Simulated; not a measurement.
Values are calculated unless marked as measured or tabulated.
Rf25+, 79 electrons, occupied as [Xe] 4f14 5d10 6s1 (not the ground configuration).

Code: a radial shooting solver on a logarithmic mesh with Libxc functionals. Model: scalar-relativistic Kohn-Sham, r2SCAN, spin-unpolarised, spherical densities, finite nucleus; meta-GGA in the generalised Kohn-Sham scheme; Fermi nuclear charge, rms radius 5.95 fm (estimated from 0.836 A^(1/3) + 0.57 fm).

Energy parts (hartree):
part                       energy
total                 -38237.9143
kinetic                47889.0685
electron-nucleus      -97547.7209
Hartree                11986.2471
exchange-correlation    -565.5090

Orbitals (lengths in bohr, moments of r in powers of bohr):
| orbital | occ. | eigenvalue (hartree) | <r> | <r^4> |
|---|---|---|---|---|
| 1s | 2 | -5823.162 | 0.01124 | 9.869e-08 |
| 2s | 2 | -1165.037 | 0.04711 | 0.00001263 |
| 2p | 6 | -922.9286 | 0.04577 | 0.00001339 |
| 3s | 2 | -323.6682 | 0.1221 | 0.0004435 |
| 3p | 6 | -258.0570 | 0.1294 | 0.0005936 |
| 3d | 10 | -211.6519 | 0.1187 | 0.0004694 |
| 4s | 2 | -105.5075 | 0.2607 | 0.008368 |
| 4p | 6 | -84.06085 | 0.2861 | 0.01248 |
| 4d | 10 | -66.24142 | 0.2950 | 0.01511 |
| 4f | 14 | -48.82474 | 0.2821 | 0.01427 |
| 5s | 2 | -41.87345 | 0.5140 | 0.1188 |
| 5p | 6 | -34.56821 | 0.5741 | 0.1866 |
| 5d | 10 | -27.83879 | 0.6289 | 0.2771 |
| 5f | 0 | -21.24463 | 0.6916 | 0.4292 |
| 6s | 1 | -21.45664 | 0.9114 | 1.129 |
| 6p | 0 | -18.49924 | 1.015 | 1.739 |
| 7s | 0 | -13.19132 | 1.447 | 7.000 |

The highest occupied level is 6s at -583.86 eV. Summed over all electrons, <r^2> = 11.50 bohr^2, which gives a Langevin (diamagnetic) susceptibility term of -9.11 x 10^-6 cm^3/mol.

Time and hardware: the calculation behind this needed 0.17 s of wall time on one thread (processor not recorded).
